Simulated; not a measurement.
These are the eigenvalues of the occupied orbitals of an atom or ion with whole-number occupations (hartree). All-electron calculation, Dirac Kohn-Sham, SOGGA, spin-unpolarised, spherical densities, finite nucleus; Fermi nuclear charge, rms radius of each element as measured or else 0.836 A^(1/3) + 0.57 fm. Program: a radial shooting solver on a logarithmic mesh with Libxc functionals.

| orbital | eigenvalue |
|---|---|
| 1s1/2 | -4715.976 |
| 2s1/2 | -895.6598 |
| 2p1/2 | -866.1443 |
| 2p3/2 | -692.0767 |
| 3s1/2 | -229.4607 |
| 3p1/2 | -215.7364 |
| 3p3/2 | -175.1851 |
| 3d3/2 | -153.3225 |
| 3d5/2 | -145.2953 |
| 4s1/2 | -60.17789 |
| 4p1/2 | -53.85985 |
| 4p3/2 | -43.05747 |
| 4d3/2 | -32.97915 |
| 4d5/2 | -31.02123 |
| 4f5/2 | -17.74666 |
| 4f7/2 | -17.21803 |
| 5s1/2 | -13.90915 |
| 5p1/2 | -11.36517 |
| 5p3/2 | -8.67188 |
| 5d3/2 | -4.92854 |
| 5d5/2 | -4.52660 |
| 6s1/2 | -2.32018 |
| 6p1/2 | -1.56549 |
| 6p3/2 | -1.12620 |
| 5f5/2 | -0.54436 |
| 5f7/2 | -0.49319 |
| 7s1/2 | -0.38250 |

Which element is it, and in what charge state? The configuration may be excited. Open shells, if any, fill j = l - 1/2 first.

Answer. Z = 96, curium, charge +1: Cm+ in [Rn] 5f7 7s2. The list shows which subshells hold electrons but not how many an open one holds; the 1s level, -4716 hartree, gives Z - s = 97.1 by -(Z - s)^2/2, which with screening and relativity narrows Z to a few neighbours, and the depths of the outer levels then fix element, charge and occupations together.

Cost: the run behind this took 0.2 s of wall time on one thread (processor not recorded).
